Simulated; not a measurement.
All-electron atom: the selenium ion Se2+ in [Ar] 3d10 4s2 4p2. Calculated with a radial shooting solver on a logarithmic mesh with Libxc functionals: scalar-relativistic Kohn-Sham, SCAN, spin-unpolarised, spherical densities, finite nucleus; meta-GGA in the generalised Kohn-Sham scheme; Fermi nuclear charge, rms radius 4.14 fm.

Normalised radial functions P(r) = r R(r), r in bohr:

```
   r/bohr * 2p, o 4s, + 4p (the largest magnitude, 2.33, reaches the edge; | marks zero, & curves that meet)
 0.006966                             +&
 0.009291                             +&
  0.01229                             + &
  0.01627                             + o*
  0.02169                             |+o *
   0.0287                             |+o    *
  0.03798                             |&        *
  0.05065                             o +           *
  0.06702                            o| +                *
  0.08868                           o |  +                    *
   0.1183                          o  | +                        *
   0.1565                          o  | +                        *
   0.2071                            o+                     *
   0.2762                           + | o            *
   0.3654                         +   |   o  *
   0.4835                         +   |  * o
   0.6449                           + |&
   0.8532                         o   * +
    1.129                     o       *     +
    1.506                   o         *        +
    1.992                     o       *        +
    2.636                        o    *     +
    3.516                           o *  +
    4.652                             &+
    6.155                             &
    8.209                             &
    10.86                             &
```

2p: eigenvalue -1446.8 eV, 0 radial nodes, <r> = 0.171 bohr, 90 % of the charge inside 0.279 bohr. 4s: eigenvalue -38.321 eV, 3 radial nodes at r = 0.0565, 0.231, 0.698 bohr, <r> = 1.70 bohr, 90 % of the charge inside 2.50 bohr. 4p: eigenvalue -25.619 eV, 2 radial nodes at r = 0.208, 0.735 bohr, <r> = 1.98 bohr, 90 % of the charge inside 2.94 bohr.

The run behind this took 0.09 s of wall time on one thread (processor not recorded).
